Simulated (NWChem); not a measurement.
|  | SMILES | formula | geometry optimised at |
|---|---|---|---|
| A | [F][Sr][F] | SrF2 | PBE0/def2-SVP |
| B | [Cs][Br] | CsBr | PBE0-D3(BJ)/def2-TZVP |
| C | [Cl][Sr][Cl] | SrCl2 | PBE0/def2-SVP |
| D | CC(F)F | C2H4F2 | PBE0/def2-SVP |

Problem. Rank by dipole moment, lowest first, as NWChem gives it at r2SCAN0/def2-SVP; def2 core potentials past Kr.

Solution. D (2.17 D), C (4.48 D), A (6.15 D), B (10.95 D)
